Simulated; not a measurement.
Reactions of `FCC(F)(F)C(F)(F)F`.

Isolated molecules relaxed with PBE0-D4/def2-TZVP; ΔE leaves out vibrations. CCSD(T)/CBS adds triple-zeta CCSD(T) − MP2 to the extrapolated MP2 energy (def2 sets, frozen cores). This one scheme is used for every species. Functionals use def2-TZVPP. B3LYP here is the variant with VWN-RPA as its local correlation; programs differ in this. Elements past krypton have def2 core potentials. For Sn outer-core shells are correlated without core-valence functions, which leaves a few kJ/mol of doubt a bond. Each species was taken in one conformer, which may not be the lowest.

```tsv
reaction	PBE-D4 (kJ/mol)	B3LYP-D4 (kJ/mol)	CCSD(T)/CBS(def2) (kJ/mol)
`FCC(F)(F)C(F)(F)F` + difluoromethane → `FCC(F)(C(F)F)C(F)(F)F` + H–F	-16	-14	-30
`FCC(F)(F)C(F)(F)F` + `O=CO` → `O=COC(F)(F)F` + `FCC(F)F`	19	15	18
`FCC(F)(F)C(F)(F)F` + `OC(F)F` → `FC(F)OC(F)(F)F` + `FCC(F)F`	16	12	17
`FCC(F)(F)C(F)(F)F` + `[NH2][SnH3]` → `FC[NH][SnH3]` + `FC(F)C(F)(F)F`	-8	-8	-1
`FCC(F)(F)C(F)(F)F` + difluoromethane → `FCC(F)(F)C(F)(F)C(F)F` + H–F	8	9	-4
`FCC(F)(F)C(F)(F)F` + difluoromethane → `FC(F)CC(F)(F)C(F)(F)F` + H–F	-68	-64	-79
`FCC(F)(F)C(F)(F)F` + `O[SiH2][SiH3]` → `FCO[SiH2][SiH3]` + `FC(F)C(F)(F)F`	15	12	22
```

Largest T1 diagnostic: 0.016, for `O=CO`.

Wall times of runs on species here: PBE0-D4/def2-TZVP vibrational analysis (13 runs), 1.2 s to 2.1 min each. They ran on 2 to 4 threads of various AMD EPYC and Arm Neoverse processors (where recorded), plus one NVIDIA H100 GPU for 4 of the runs. Some shared hosts and GPUs; development build.
